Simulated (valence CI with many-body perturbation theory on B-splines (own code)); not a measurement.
**E1 transitions of Db92+**

Computed by relativistic CI+MBPT: three valence electrons over a frozen Dirac-Fock core [Ne], radial functions for each j: 11 s, 11 p, 9 d, 7 f, 5 g, 2 h, 1 i, with the one-electron correlation potential Σ1, the two-electron term Σ2, the three-electron term Σ3, Breit, model QED; selected CI, second order for the rest (own B-spline code, finite nucleus).

No measured spectrum was set against this ion. As an estimate, large intervals hold to a few tenths of a per cent, small ones and those within an open d or f shell to about a per cent.

Lines 151 to 200 of 277 in falling wavelength, among levels below 46905 × 10³ cm⁻¹, chosen from the strongest by gf and those to the six lowest levels. Wavelengths and rates use the calculated energies. Electric multipoles are in the length gauge, E1 and E2 with the static RPA response of the core. Weak lines are less certain than strong ones. Lines between different terms over intervals too small for the method are left out, as are lines whose strength nearly cancels. Where a level lies close to another of its J and parity, the split of strength between their lines is uncertain. The highest levels of a list are the least certain.

Levels are named by their leading jj configuration (3d3/2^4 stands for four electrons in 3d with j = 3/2), which in mixed levels can hold well under half, so a name can repeat and another be missing. Letters in brackets count levels of one name in rising energy.

| λ vac (nm) | Upper | Lower | A (s⁻¹) | S (a.u.) with core polarisation | S without |
| --- | --- | --- | --- | --- | --- |
| 0.5091 | (3s 3p3/2 3d3/2) J=1/2 [b] | (3s^2 3d3/2) J=3/2 | 1.13e+14 | 1.47e-02 | 1.49e-02 |
| 0.5089 | (3s 3p3/2 3d3/2) J=5/2 [a] | (3s 3p1/2 3p3/2) J=3/2 [a] | 9.94e+12 | 3.88e-03 | 3.92e-03 |
| 0.5086 | (3s 3p3/2^2) J=1/2 | (3s^2 3p3/2) J=3/2 | 6.70e+13 | 8.70e-03 | 8.80e-03 |
| 0.5086 | (3s 3p1/2 3p3/2) J=1/2 | (3s^2 3p1/2) J=1/2 | 9.14e+13 | 1.19e-02 | 1.20e-02 |
| 0.5085 | (3s 3p3/2 3d3/2) J=5/2 [b] | (3s 3p1/2 3p3/2) J=3/2 [b] | 2.27e+13 | 8.84e-03 | 8.93e-03 |
| 0.5085 | (3s 3d3/2^2) J=5/2 | (3s 3p1/2 3d3/2) J=3/2 [b] | 1.28e+14 | 5.00e-02 | 5.05e-02 |
| 0.5084 | (3s 3d3/2 3d5/2) J=5/2 [a] | (3s 3p1/2 3d5/2) J=7/2 | 5.35e+12 | 2.08e-03 | 2.11e-03 |
| 0.5080 | (3s 3d3/2 3d5/2) J=7/2 [a] | (3s 3p1/2 3d5/2) J=5/2 [a] | 2.63e+13 | 1.36e-02 | 1.38e-02 |
| 0.5080 | (3p1/2 3p3/2 3d3/2) J=3/2 [a] | (3s 3p1/2 3d3/2) J=3/2 [a] | 3.29e+13 | 8.51e-03 | 8.60e-03 |
| 0.5080 | (3p1/2 3p3/2 3d3/2) J=3/2 [b] | (3s 3p1/2 3d3/2) J=1/2 | 7.22e+13 | 1.87e-02 | 1.89e-02 |
| 0.5077 | (3s 3p3/2 3d5/2) J=3/2 [b] | (3s^2 3d5/2) J=5/2 | 8.42e+13 | 2.18e-02 | 2.20e-02 |
| 0.5074 | (3s 3p3/2 3d3/2) J=3/2 [a] | (3s 3p1/2 3p3/2) J=5/2 | 8.01e+11 | 2.07e-04 | 2.09e-04 |
| 0.5072 | (3s 3d3/2^2) J=3/2 | (3p1/2^2 3p3/2) J=3/2 | 2.68e+13 | 6.90e-03 | 6.98e-03 |
| 0.5071 | (3s 3p3/2 3d5/2) J=5/2 [b] | (3s^2 3d5/2) J=5/2 | 7.85e+13 | 3.03e-02 | 3.06e-02 |
| 0.5068 | (3p1/2 3p3/2 3d3/2) J=1/2 [a] | (3s 3p1/2 3d3/2) J=3/2 [a] | 6.24e+13 | 8.02e-03 | 8.11e-03 |
| 0.5063 | (3s 3p3/2^2) J=3/2 | (3s^2 3p3/2) J=3/2 | 1.36e+14 | 3.48e-02 | 3.52e-02 |
| 0.5060 | (3s 3p3/2 3d3/2) J=7/2 | (3s 3p1/2 3p3/2) J=5/2 | 5.02e+13 | 2.57e-02 | 2.60e-02 |
| 0.5059 | (3p1/2 3p3/2 3d3/2) J=5/2 [b] | (3p1/2^2 3p3/2) J=3/2 | 2.25e+13 | 8.64e-03 | 8.75e-03 |
| 0.5058 | (3s 3d3/2 3d5/2) J=7/2 [b] | (3s 3p1/2 3d5/2) J=7/2 | 4.59e+13 | 2.34e-02 | 2.37e-02 |
| 0.5054 | (3p1/2 3p3/2 3d5/2) J=5/2 [b] | (3s 3p1/2 3d5/2) J=5/2 [a] | 1.43e+13 | 5.46e-03 | 5.51e-03 |
| 0.5053 | (3s 3p3/2 3d3/2) J=3/2 [b] | (3s 3p1/2 3p3/2) J=1/2 | 5.13e+13 | 1.31e-02 | 1.32e-02 |
| 0.5051 | (3p1/2 3p3/2^2) J=3/2 | (3s 3p1/2 3p3/2) J=3/2 [a] | 6.86e+12 | 1.74e-03 | 1.76e-03 |
| 0.5050 | (3p1/2 3p3/2 3d3/2) J=5/2 [b] | (3s 3p1/2 3d3/2) J=5/2 | 3.17e+13 | 1.21e-02 | 1.22e-02 |
| 0.5045 | (3p1/2 3p3/2 3d3/2) J=1/2 [b] | (3p1/2^2 3p3/2) J=3/2 | 4.52e+13 | 5.73e-03 | 5.80e-03 |
| 0.5041 | (3s 3p3/2 3d3/2) J=5/2 [b] | (3s 3p1/2 3p3/2) J=5/2 | 6.63e+13 | 2.51e-02 | 2.54e-02 |
| 0.5038 | (3s 3p1/2 3d3/2) J=1/2 | (3s 3p1/2^2) J=1/2 | 6.91e+13 | 8.72e-03 | 8.83e-03 |
| 0.5034 | (3s 3d3/2 3d5/2) J=5/2 [b] | (3s 3p1/2 3d5/2) J=3/2 | 3.70e+13 | 1.40e-02 | 1.41e-02 |
| 0.5032 | (3s 3d3/2 3d5/2) J=5/2 [a] | (3s 3p1/2 3d5/2) J=5/2 [a] | 5.19e+13 | 1.96e-02 | 1.98e-02 |
| 0.5031 | (3p1/2 3d3/2^2) J=1/2 | (3p1/2^2 3d3/2) J=3/2 | 5.29e+13 | 6.65e-03 | 6.73e-03 |
| 0.5029 | (3s 3d3/2^2) J=1/2 | (3s 3p1/2 3d3/2) J=3/2 [b] | 9.14e+13 | 1.15e-02 | 1.16e-02 |
| 0.5027 | (3s 3d3/2 3d5/2) J=7/2 [c] | (3s 3p1/2 3d5/2) J=5/2 [b] | 7.41e+13 | 3.72e-02 | 3.76e-02 |
| 0.5026 | (3p1/2 3d3/2^2) J=3/2 | (3p1/2^2 3d3/2) J=3/2 | 1.04e+14 | 2.60e-02 | 2.63e-02 |
| 0.5025 | (3s 3d3/2 3d5/2) J=5/2 [b] | (3s 3p1/2 3d5/2) J=5/2 [b] | 5.28e+13 | 1.98e-02 | 2.01e-02 |
| 0.5021 | (3s 3p3/2 3d3/2) J=1/2 [a] | (3s 3p1/2 3p3/2) J=3/2 [a] | 5.22e+13 | 6.52e-03 | 6.60e-03 |
| 0.5016 | (3s 3d3/2 3d5/2) J=9/2 | (3s 3p1/2 3d5/2) J=7/2 | 9.47e+13 | 5.90e-02 | 5.97e-02 |
| 0.5013 | (3s 3p3/2 3d3/2) J=3/2 [a] | (3s 3p1/2 3p3/2) J=3/2 [a] | 1.01e+14 | 2.51e-02 | 2.54e-02 |
| 0.5010 | (3p1/2 3p3/2 3d5/2) J=3/2 [b] | (3s 3p1/2 3d5/2) J=5/2 [a] | 4.15e+13 | 1.03e-02 | 1.04e-02 |
| 0.5009 | (3s 3d3/2 3d5/2) J=3/2 [a] | (3s 3p1/2 3d5/2) J=5/2 [a] | 2.18e+13 | 5.42e-03 | 5.48e-03 |
| 0.5007 | (3s 3d3/2 3d5/2) J=3/2 [b] | (3s 3p1/2 3d5/2) J=3/2 | 6.55e+13 | 1.62e-02 | 1.64e-02 |
| 0.5006 | (3s 3d3/2 3d5/2) J=7/2 [b] | (3s 3p1/2 3d5/2) J=5/2 [a] | 1.58e+13 | 7.84e-03 | 7.93e-03 |
| 0.4999 | (3s 3p3/2 3d3/2) J=3/2 [b] | (3s 3p1/2 3p3/2) J=3/2 [b] | 7.62e+13 | 1.88e-02 | 1.90e-02 |
| 0.4999 | (3s 3d3/2 3d5/2) J=3/2 [b] | (3s 3p1/2 3d5/2) J=5/2 [b] | 3.99e+13 | 9.84e-03 | 9.95e-03 |
| 0.4997 | (3s 3d3/2^2) J=3/2 | (3s 3p1/2 3d3/2) J=3/2 [a] | 6.57e+13 | 1.62e-02 | 1.64e-02 |
| 0.4993 | (3s 3d3/2 3d5/2) J=7/2 [c] | (3s 3p1/2 3d5/2) J=7/2 | 1.57e+13 | 7.72e-03 | 7.80e-03 |
| 0.4992 | (3p1/2 3p3/2 3d3/2) J=3/2 [b] | (3p1/2^2 3p3/2) J=3/2 | 6.63e+13 | 1.63e-02 | 1.65e-02 |
| 0.4992 | (3s 3d3/2 3d5/2) J=5/2 [b] | (3s 3p1/2 3d5/2) J=7/2 | 6.09e+12 | 2.24e-03 | 2.27e-03 |
| 0.4990 | (3p1/2 3p3/2^2) J=1/2 | (3s 3p1/2 3p3/2) J=3/2 [a] | 7.71e+09 | 9.46e-07 | 9.33e-07 |
| 0.4989 | (3s 3p1/2 3d3/2) J=3/2 [b] | (3s 3p1/2^2) J=1/2 | 1.31e+14 | 3.21e-02 | 3.24e-02 |
| 0.4988 | (3s 3p3/2 3d3/2) J=1/2 [b] | (3s 3p1/2 3p3/2) J=1/2 | 8.52e+13 | 1.04e-02 | 1.06e-02 |
| 0.4985 | (3p1/2 3p3/2 3d3/2) J=5/2 [b] | (3s 3p1/2 3d3/2) J=3/2 [a] | 2.29e+12 | 8.40e-04 | 8.48e-04 |

Cost: the run behind this took 76 s on one thread of Arm Neoverse V2. The host was shared, so the time is rough.
